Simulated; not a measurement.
Reaction (substitution at a C–In bond): `O[C](=S)[InH][F]` + `[OH][GeH3]` → `OC(=S)[O][GeH3]` + `[F][InH2]`

Program: an electronic-structure code. Geometries: PBE0-D4/def2-TZVP. ΔE: electronic, gas phase. CBS: MP2 limit from def2 TZ/QZ plus the TZ coupled-cluster correction, frozen cores. DFT in def2-TZVPP. def2 core potentials past Kr. For Ge, In outer-core shells are correlated without core-valence functions, which leaves a few kJ/mol of doubt a bond. Scalar relativity is left out up to krypton. One conformer a species, not always the lowest.

`O[C](=S)[InH][F]`:

Cartesian coordinates in Å:
```
O -1.241 -1.010 0.350
C -0.858 0.224 0.611
S -1.680 1.270 1.531
In 1.021 0.637 -0.366
F 0.955 -1.252 -1.082
H -0.560 -1.428 -0.231
H 2.362 1.558 -0.812
```

`[OH][GeH3]`:

```xyz
6

O     0.544   -0.021    1.259
Ge   -0.269   -0.130   -0.324
H     1.212    0.666    1.285
H    -1.279   -1.267   -0.153
H     0.762   -0.451   -1.422
H    -0.971    1.204   -0.646
```

`OC(=S)[O][GeH3]`:

```xyz
9

O    -0.662   -1.198    0.507
C    -1.176   -0.365   -0.412
S    -2.644   -0.589   -1.096
O    -0.368    0.620   -0.677
Ge    1.265    0.804    0.136
H    -1.316   -1.896    0.648
H     2.107   -0.422   -0.218
H     1.766    2.086   -0.528
H     1.027    0.961    1.638
```

`[F][InH2]`:

Cartesian coordinates in Å:
```
F 1.220 0.800 -0.997
In -0.134 -0.088 0.109
H -0.637 -1.541 -0.620
H -0.450 0.829 1.508
```

CCSD(T)/CBS gives -0.5 kcal/mol.

(1) Another level gave -0.3 kcal/mol. Which?
A. CCSD(T)/def2-TZVPP
B. r2SCAN-D4/def2-TZVPP
C. HF/def2-TZVPP
D. PBE/def2-TZVPP

Largest T1 diagnostic among the species: 0.019.

Answers

(1) D. PBE -0.3, CCSD(T)/def2-TZVPP -1.9, r2SCAN-D4 -3.0, HF/def2-TZVPP -12.5 kcal/mol.

In def2-TZVPP, CCSD(T) changes the Hartree–Fock value by +10.6 kcal/mol (the triples alone add +1.6 kcal/mol) and MP2 changes it by +11.9 kcal/mol. From PBE to PBE0 (25 % exact exchange), in def2-TZVPP and without D4, ΔE moves by −3.2 kcal/mol.

CCSD(T)/CBS has its own doubt, a few kJ/mol and more with outer-core shells, so smaller differences from it don't rank the levels.

Wall-clock times of runs on species here (4 to 9 atoms): PBE0-D4/def2-TZVPP single point (4 runs), 0.4 to 3.5 s each; r2SCAN-D4/def2-TZVPP single point (4 runs), 0.75 to 5 s each; PBE0-D4/def2-TZVP vibrational analysis (3 runs), 11 s to 1.8 min each; PBE0-D4/def2-TZVP relaxation (4 runs), 2.2 to 43 s each; CCSD(T)/def2-TZVPP single point (4 runs), 2.5 s to 3.4 min each. They ran on 2 to 4 threads of various Arm Neoverse and Intel Xeon processors (where recorded). Some hosts were shared with other jobs. The program was a development build.
